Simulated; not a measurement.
Reaction (isomerisation): `O[CH](O)[GaH2]` → `C[O][GaH][OH]`

Isolated molecules relaxed with PBE0-D4/def2-TZVP; ΔE leaves out vibrations. CBS: MP2 limit from def2 TZ/QZ plus the TZ coupled-cluster correction, frozen cores. DFT in def2-TZVPP. For Ga outer-core shells are correlated without core-valence functions, which leaves a few kJ/mol of doubt a bond. Scalar relativity is left out up to krypton. Each species was taken in one conformer, which may not be the lowest.

CCSD(T)/CBS gives -2.22 eV.

Question: Another level gave -2.22 eV. Which?
A. PBE/def2-TZVPP
B. r2SCAN0/def2-TZVPP
C. BLYP-D4/def2-TZVPP
D. BHLYP-D4/def2-TZVPP

Answer: D. BHLYP-D4 -2.22, PBE -2.01, r2SCAN0 -2.17, BLYP-D4 -2.13 eV.

Largest T1 diagnostic among the species: 0.015.

Leaving LDA and LC-ωPBE aside and taking each functional with its dispersion term where it has one, the values, not all of them listed here, spread over 0.28 eV, from B2PLYP to revPBE-D4. LDA lies +0.09 eV from PBE without D4. From PBE to PBE0 (25 % exact exchange), in def2-TZVPP and without D4, ΔE moves by −0.03 eV.

CCSD(T)/CBS has its own doubt, a few kJ/mol and more with outer-core shells, so smaller differences from it don't rank the levels.

Wall times of runs on species here (9 atoms): revPBE-D4/def2-TZVPP single point (2 runs), 1.5 to 1.9 s each on 2 to 4 threads; PBE0-D4/def2-TZVP vibrational analysis (2 runs), 85 s to 2.4 min each on 2 to 4 threads, plus one NVIDIA H100 GPU for one of the runs. They ran on AMD EPYC 7R13 or Arm Neoverse V2. The hosts and some GPUs were shared, and the program was a development build.
